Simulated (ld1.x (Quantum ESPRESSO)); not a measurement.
Configuration tests for Fe (PAW)

```
Element                 : Fe (Z = 26)
Generator               : ld1.x (Quantum ESPRESSO) 7.5
Type                    : PAW
Functional              : PBE
Relativity              : scalar-relativistic
Frozen core             : [Ne]
Valence charge          : 16
Reference configuration : 3s2 3p6 3d6 4s1 4p0 (charge +1)
Partial waves           : 3s (bound): rcut 1.30, rcutus 1.35 bohr; 4s (bound): rcut 1.30, rcutus 1.35 bohr; 3p (bound): rcut 1.20, rcutus 1.35 bohr; 4p (bound, empty): rcut 1.20, rcutus 1.35 bohr; 3d (bound): rcut 0.90, rcutus 1.25 bohr; 3d channel at 3.7 Ry: rcut 0.90, rcutus 1.25 bohr
Local potential         : all-electron potential smoothed inside 1.10 bohr (lloc = -1)
Core correction         : Bessel-smoothed model core inside 0.55 bohr
Augmentation charge     : BESSEL, radius 1.00 bohr
```

Energies are relative to the spin-unpolarised reference configuration 3s2 3p6 3d6 4s1 4p0; without spin polarisation the order of configurations can differ from experiment. Not all tests gave a result: test run stopped at test 4 of 7 (negative rho). The frozen-core shift is the all-electron ΔE with the core orbitals held at their reference shape minus the fully relaxed ΔE.

Its overlap operator is not positive definite in a basis up to 400 Ry (lowest eigenvalue p -2.50), so the file is unfit for use: the generalised eigenproblem breaks down once the basis is large enough, and its test numbers describe a broken file.

```json
{"valence configuration": "3s2 3p6 3d6 4s2 4p0", "charge": "0", "ΔE all-electron (eV)": "-8.729", "error AE − PS (meV)": "+4.8", "frozen-core shift (meV)": "-0.9"}
{"valence configuration": "3s2 3p6 3d6 4s0 4p0", "charge": "+2", "ΔE all-electron (eV)": "16.203", "error AE − PS (meV)": "+8.4", "frozen-core shift (meV)": "+1.4"}
{"valence configuration": "3s2 3p6 3d5 4s0 4p0", "charge": "+3", "ΔE all-electron (eV)": "50.426", "error AE − PS (meV)": "+7.2", "frozen-core shift (meV)": "n/a"}
```

A variational frozen-core shift is positive and of second order in the change. This column holds negative values, so the frozen-core run of ld1.x carries numerical noise or an error of first order here, and the column gives no more than the rough size of the effect.

The ghost test of this file was not conclusive.

Cost: the calculation behind this took 4.3 s (wall time) on one thread (processor not recorded).
